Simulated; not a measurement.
Lu I, configuration [Xe] 4f14 5d1 6s2. Method: Dirac Kohn-Sham, B86b exchange with PBE correlation, spin-unpolarised, spherical densities, finite nucleus; open shells fill j = l - 1/2 first; Fermi nuclear charge, rms radius 5.37 fm; computed with a radial shooting solver on a logarithmic mesh with Libxc functionals.

Spin-orbit splittings of the eigenvalues, e(l+1/2) - e(l-1/2), with zeta = 2 splitting/(2l+1) and mean radii in bohr:

shell  occ.  splitting (eV)  zeta (eV)  <r> j=l-1/2  <r> j=l+1/2
2p        6            1118      745.1      0.06740      0.07501
3p        6           238.4      158.9       0.2020       0.2162
3d       10           52.04      20.82       0.1898       0.1942
4p        6           54.22      36.15       0.4850       0.5176
4d       10           9.900      3.960       0.5409       0.5524
4f       14           1.522     0.4349       0.7165       0.7329
5p        6           6.865      4.577        1.317        1.432
5d        1          0.3120     0.1248        2.847        3.029
6p        0          0.3246     0.2164        5.052        5.539

Run time: the run behind this needed 0.25 s of wall time on one thread (processor not recorded).
